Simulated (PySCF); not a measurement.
A species of formula C9H7N has this rotational fingerprint, computed with PBE0-D3(BJ)/def2-SVP geometry optimisation, gas phase in PySCF 2.14.0:

| Quantity | Value |
| --- | --- |
| Rotational constants | A = 2918, B = 1275, C = 887.4 MHz |
| Dipole components | \|μa\| = 0.66 D, \|μb\| = 1.62 D, \|μc\| = 0.00 D |
| Inertial defect | 0.00 u·Å² |
| κ | -0.62 |

Question: Which structure is it? (One computed conformer of each.)
A. `N#CC1=C[C@H]2C=C[C@@H]1C=C2`
B. `c1ccc2cccc-2cn1`
C. `[H]/[N:9]=[CH:8]\[c:7]1[cH:6][cH:5][cH:4][c:3]([C:2]#[CH:1])[cH:10]1` with C6–C7–C8–N9 180°

Answer: B. It is c1cncc2cccc-2c1, an asymmetric top, point group Cs. The candidates at the same level (rigid rotor, commonest isotopes):

```
                     SMILES  A (MHz)  B (MHz)  C (MHz)  μa (D)  μb (D)  μc (D)  Δ (u·Å²)  point group                        rotor
      [H]/N=C\c1cccc(C#C)c1     2283    975.0    683.2    1.98    1.67    0.00      0.00           Cs               asymmetric top
            c1cncc2cccc-2c1     2918     1275    887.4    0.66    1.62    0.00      0.00           Cs               asymmetric top
N#CC1=C[C@H]2C=C[C@@H]1C=C2     2822     1129     1121    4.53    0.40    0.00   -176.08           Cs  near-prolate asymmetric top
```

`N#CC1=C[C@H]2C=C[C@@H]1C=C2` has C 26 % too high; `[H]/N=C\c1cccc(C#C)c1` has B 24 % too low. In the right answer the mirror of this Cs structure is the ab plane, so μc vanishes by symmetry. No structure here is proved a minimum.

Run times: 3 timed runs behind this (PBE0-D3(BJ)/def2-SVP geometry optimisation; inputs of 17 atoms) took 44 to 75 s of wall time each, on one thread of AMD EPYC 9R45 or Arm Neoverse V2 (where recorded). Some hosts were shared with other jobs.
